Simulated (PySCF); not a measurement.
Geometry (Å), X unknown:
| atom | x | y | z |
| --- | --- | --- | --- |
| X1 | -2.84 | 0.24 | -0.49 |
| P2 | -0.69 | 0.05 | -0.13 |
| C3 | 0.38 | 1.25 | 0.49 |
| C4 | 1.74 | 1.01 | 0.69 |
| C5 | 2.37 | -0.21 | 0.42 |
| C6 | 1.68 | -1.31 | -0.09 |
| C7 | 0.32 | -1.32 | -0.38 |
| H8 | -0.07 | 2.22 | 0.71 |
| H9 | 2.35 | 1.83 | 1.09 |
| H10 | 3.44 | -0.30 | 0.62 |
| H11 | 2.24 | -2.23 | -0.27 |
| H12 | -0.18 | -2.21 | -0.78 |
| Cl13 | -2.76 | 2.44 | 0.30 |
| Cl14 | -5.14 | 0.43 | -0.87 |
| Cl15 | -2.86 | -1.98 | -1.28 |

Total charge -1, multiplicity 1, PBE0-D3(BJ)/def2-SVP geometry.

GIAO shieldings of the other atoms, PBE0, x2c-TZVPall-2c with free s on X and pcSseg-1 elsewhere, two-component X2C with screened spin–orbit coupling, gas phase (PySCF).

```
    atoms  spin-free (ppm)  with spin–orbit (ppm)
Cl13/Cl15           1101.5                 1097.9
     Cl14            915.1                  941.6
       P2             97.6                  170.1
    C3/C7             39.7                   48.3
    C4/C6             44.8                   42.6
       C5             62.0                   64.7
   H8/H12            22.15                  21.65
   H9/H11            23.78                  23.99
      H10            24.70                  24.10
```

The difference holds spin–orbit coupling and the nuclei's own spin-dependent field terms, which count from fluorine on.

**Question.** What is X, and roughly what is its own shielding with spin–orbit coupling?

**Answer.** X is platinum (Pt); σ = 5934 ppm at X1. The compound is SMILES [Cl][Pt-]([Cl])([Cl])<-[p]1ccccc1, [C$_{5}$H$_{5}$Cl$_{3}$PPt]-.

Run times: of two timed runs behind this (inputs of 15 atoms), the shorter took 5.8 min of wall time and the longer 26 min, on one thread of Arm Neoverse V2. The hosts were shared, so the times are rough.
